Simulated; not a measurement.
Species: Bk XX. Configuration: [Xe] 4f14 5d10. All-electron calculation, scalar-relativistic Kohn-Sham, PBEsol, spin-polarised, spherical densities, finite nucleus; Fermi nuclear charge, rms radius 5.82 fm (estimated from 0.836 A^(1/3) + 0.57 fm). Program: a radial shooting solver on a logarithmic mesh with Libxc functionals.

Radial electron density D(r) = 4 pi r^2 rho(r):

| r (bohr) | D(r) (e/bohr) |
|---|---|
| 0.0007715 | 21.13 |
| 0.0008839 | 25.09 |
| 0.001005 | 29.40 |
| 0.001151 | 34.66 |
| 0.001319 | 40.68 |
| 0.001499 | 47.07 |
| 0.001717 | 54.66 |
| 0.001967 | 63.07 |
| 0.002254 | 72.23 |
| 0.002562 | 81.44 |
| 0.002935 | 91.66 |
| 0.003362 | 102.1 |
| 0.003821 | 111.7 |
| 0.004378 | 121.3 |
| 0.005016 | 129.7 |
| 0.005701 | 136.1 |
| 0.006531 | 140.7 |
| 0.007483 | 142.6 |
| 0.008505 | 141.9 |
| 0.009744 | 138.8 |
| 0.01116 | 133.9 |
| 0.01269 | 129.0 |
| 0.01454 | 125.1 |
| 0.01665 | 124.6 |
| 0.01893 | 128.6 |
| 0.02169 | 138.4 |
| 0.02484 | 153.2 |
| 0.02824 | 169.1 |
| 0.03235 | 184.3 |
| 0.03706 | 193.0 |
| 0.04246 | 192.1 |
| 0.04826 | 182.8 |
| 0.05529 | 168.2 |
| 0.06335 | 156.5 |
| 0.072 | 154.5 |
| 0.08249 | 163.8 |
| 0.0945 | 178.9 |
| 0.1074 | 187.8 |
| 0.1231 | 181.9 |
| 0.141 | 159.8 |
| 0.1602 | 134.7 |
| 0.1836 | 118.7 |
| 0.2103 | 120.9 |
| 0.239 | 132.5 |
| 0.2739 | 138.3 |
| 0.3138 | 125.8 |
| 0.3566 | 99.92 |
| 0.4086 | 70.99 |
| 0.4681 | 52.51 |
| 0.532 | 46.02 |
| 0.6095 | 43.64 |
| 0.6983 | 38.43 |
| 0.8 | 28.55 |
| 0.9093 | 17.86 |
| 1.042 | 8.702 |
| 1.193 | 3.315 |
| 1.356 | 1.047 |
| 1.554 | 0.2297 |
| 1.78 | 0.03573 |
| 2.024 | 0.004326 |
| 2.318 | 0.0002969 |

D(r) has 4 maxima, at r = 0.00766, 0.0392, 0.110, 0.270 bohr, and minima at 0.0159, 0.0692, 0.193 bohr, inside which lie 1.82, 10.78, 30.11 electrons.

Time and hardware: the run behind this took 0.29 s of wall time on one thread (processor not recorded).
